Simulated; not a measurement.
Basis-set extrapolation for `BC=C1CC1` (PBE0-D4/def2-TZVP geometry, frozen core, the Gaussian-basis code of the program). Multiplicity 1, RHF reference.

```csv
,def2-TZVPP,def2-QZVPP
HF,-180.213141,-180.221133
MP2 correlation,-0.747549,-0.794432
CCSD(T) correlation,-0.826315,not run
```

Energies in hartree. Use E(X) = E(∞) + A·exp(−7.88·√X) for Hartree–Fock and E(X) = E(∞) + B·X^(−2.97) for correlation, with X = 3 and 4, and add CCSD(T) minus MP2 of the smaller set to the MP2 limit.

**Question.** What is the CCSD(T) energy at the basis-set limit?

**Answer.** HF limit: -180.221133 + (-0.007992) × 0.13774 = -180.22223. MP2 limit: -0.794432 + (-0.046883) × 0.74074 = -0.82916. Higher-order term: -0.826315 − (-0.747549) = -0.07877. Total: -181.13016 hartree, 238.1 kJ/mol below CCSD(T)/def2-TZVPP.

Wall-clock times of runs on this molecule (12 atoms): PBE0-D4/def2-TZVPP single point, 1.9 s; CCSD(T)/def2-TZVPP single point, 90 s. They ran on 4 threads of Arm Neoverse V2. The hosts were shared with other jobs. The program was a development build.
